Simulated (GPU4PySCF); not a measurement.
GPU4PySCF input for Cr(Bz)2 (C12H12Cr), SMILES [Cr].c1ccccc1.c1ccccc1 (of its parts, which are bonded in the computed structure), neutral, multiplicity 1, r2SCAN-D4/def2-TZVP. The structure is a stationary point at r2SCAN-D4/def2-TZVP. The spin state was assumed, not searched. The isomer is the one that the SMILES or the coordinates give; other isomers of the formula were not compared.

```python
import numpy as np
import cupy as cp
from pyscf import gto, lo
from gpu4pyscf import dft
from gpu4pyscf.properties import polarizability, raman as raman_tools
from pyscf.hessian import thermo

mol = gto.M(
    atom='''
    Cr   -0.00000000   -0.00000000    0.00000000
    C    -0.70731067    1.22509802    1.60443162
    C    -1.41462134    0.00000001    1.60443161
    C    -0.70731068   -1.22509802    1.60443162
    C     0.70731067   -1.22509802    1.60443161
    C     1.41462134    0.00000000    1.60443161
    C     0.70731068    1.22509802    1.60443161
    H    -1.24904241    2.16340493    1.55210111
    H    -2.49808482    0.00000001    1.55210111
    H    -1.24904242   -2.16340491    1.55210111
    H     1.24904240   -2.16340493    1.55210111
    H     2.49808483   -0.00000001    1.55210110
    H     1.24904243    2.16340491    1.55210110
    C     0.70731067   -1.22509802   -1.60443162
    C    -0.70731068   -1.22509802   -1.60443161
    C    -1.41462134   -0.00000000   -1.60443161
    C    -0.70731067    1.22509802   -1.60443161
    C     0.70731068    1.22509802   -1.60443162
    C     1.41462134   -0.00000001   -1.60443161
    H     1.24904241   -2.16340493   -1.55210111
    H    -1.24904243   -2.16340491   -1.55210110
    H    -2.49808483    0.00000001   -1.55210110
    H    -1.24904240    2.16340493   -1.55210111
    H     1.24904242    2.16340491   -1.55210111
    H     2.49808482   -0.00000001   -1.55210111
    ''',
    basis='def2-TZVP',
    charge=0,
    spin=0,
    max_memory=12000,
    verbose=3,
)
mf = dft.RKS(mol, xc='r2scan').density_fit(auxbasis='def2-universal-jkfit')
mf.disp = 'd4'
mf.cphf_grids.atom_grid, mf.cphf_grids.prune = (75, 302), None
mf.grids.atom_grid = (99, 590)
mf.conv_tol = 1e-11
mf.max_cycle = 100
mf.kernel()
# [left out here: the lines that compute and print the analytic Hessian (its translational invariance restored by hand, since the grid's response is missing), thermochemistry and intensities]
```

It prints:

```
converged SCF energy = -1508.89906343715

WARN: MGGA Hessian is sensitive to dft grids.


WARN: DFTD4 does not support analytical Hessian, using finite difference.


WARN: Mole.unit (angstrom) is changed to Bohr

temperature 298.1500 [K]
pressure 101325.00 [Pa]
Rotational constants [GHz] 1.38873 0.86817 0.86817
Symmetry number 12
Zero-point energy (ZPE) 0.20298 [Eh]   532921.732 [J/mol]
                           tot       elec      trans        rot        vib
Entropy [J/mol/K]       385.692      0.000    175.327    105.312    105.053
Cv [J/mol/K]            183.667      0.000     12.472     12.472    158.723
Cp [J/mol/K]            191.981      0.000     20.786     12.472    158.723
Internal energy [J/mol]                      3718.434   3718.434 551899.350
Internal energy [Eh]   -1508.68602  -1508.89906
Enthalpy [J/mol]                             6197.391   3718.434 551899.350
Enthalpy [Eh]          -1508.68508
Gibbs free energy [J/mol]                  -46076.465 -27680.264 520577.878
Gibbs free energy [Eh] -1508.72888
mode   freq/cm-1   IR/(km/mol)
   1       52.07         0.000
   2      153.16         0.297
   3      153.22         0.297
   4      272.06         0.000
   5      341.73         0.000
   6      341.75         0.000
   7      390.21         0.000
   8      390.23         0.000
   9      454.79         0.000
  10      454.85         0.000
  11      466.27       179.101
  12      500.06        47.467
  13      500.09        47.461
  14      625.27         0.000
  15      625.31         0.000
  16      632.41         0.000
  17      634.66         0.000
  18      637.10         0.000
  19      637.13         0.000
  20      803.54         0.000
  21      806.75        47.527
  22      848.11         0.000
  23      848.17         0.000
  24      855.52         0.000
  25      855.65         0.000
  26      875.68         8.290
  27      875.74         8.297
  28      913.51         0.000
  29      913.59         0.000
  30      917.97         0.000
  31      926.92         0.000
  32      990.06         0.000
  33      990.59        18.306
  34     1015.31         0.000
  35     1017.80         0.000
  36     1017.80         0.000
  37     1020.88         5.673
  38     1020.88         5.680
  39     1026.52         0.000
  40     1142.20         0.000
  41     1142.22         0.000
  42     1154.02         0.000
  43     1157.66         0.000
  44     1157.67         0.000
  45     1158.79         0.000
  46     1346.63         0.000
  47     1346.84         0.000
  48     1420.41         0.000
  49     1423.42         0.000
  50     1457.87         3.261
  51     1457.88         3.261
  52     1460.55         0.000
  53     1460.57         0.000
  54     1494.12         0.000
  55     1494.20         0.000
  56     1536.91         0.000
  57     1537.00         0.000
  58     3149.58         0.000
  59     3150.69         0.001
  60     3156.47         0.000
  61     3156.54         0.000
  62     3157.48         0.000
  63     3157.56         0.000
  64     3167.52         0.006
  65     3167.57       118.978
  66     3167.59         0.005
  67     3167.64       119.007
  68     3171.46        36.413
  69     3175.15         0.000
max |gradient| / (hartree/bohr): 2.424087524263824e-05
APT charges: [-1.5637  0.1214  0.1214  0.1214  0.1214  0.1214  0.1214  0.0089  0.0089
  0.0089  0.0089  0.0089  0.0089  0.1214  0.1214  0.1214  0.1214  0.1214
  0.1214  0.0089  0.0089  0.0089  0.0089  0.0089  0.0089]
```

The run converged.
